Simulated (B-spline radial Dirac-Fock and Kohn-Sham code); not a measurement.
In the model described below, an M5 (3d5/2) vacancy in rutherfordium as Rf²⁺, [Rn] 5f14 7s2 (predicted ground configuration), lives for 0.13 fs, which corresponds to a natural width of 5.20 eV. Out of 1000 such holes, about 72 decay by emitting a photon and the rest by ordinary Auger emission. The strongest X-ray line is Mα1 (M5-N7) at 4323.2 eV, with 82 % of the radiative rate. The strongest electron group is M5-N6N7 near 3537 eV, with 17 % of the non-radiative rate.

Input file task.json (cfg lists n, l and occupation; rrms is the nuclear radius in fm):

```json
{"items": [{
  "Z": 104,
  "q": 2,
  "cfg": [[1, 0, 2], [2, 0, 2], [2, 1, 6], [3, 0, 2], [3, 1, 6], [3, 2, 10], [4, 0, 2], [4, 1, 6], [4, 2, 10], [4, 3, 14], [5, 0, 2], [5, 1, 6], [5, 2, 10], [5, 3, 14], [6, 0, 2], [6, 1, 6], [7, 0, 2]],
  "A": 267,
  "rrms": 5.9532,
  "do": ["binding", "quiet", "decay"],
  "holes": ["K", "L1", "L2", "L3", "M1", "M2", "M3", "M4", "M5", "N1", "N2", "N3", "N4", "N5", "N6", "N7"]
}]}
```

Command: `python xray_run.py task.json out`

Level of theory: a relativistic independent-particle model: LDA orbitals of the hole state, radiative multipoles to third order, Auger rates from the Coulomb interaction with a continuum orbital, Dirac-Fock energies; a radial finite-basis atomic code.

Values without a named source are computed, but for edge energies of neutral atoms, which are taken from tables.
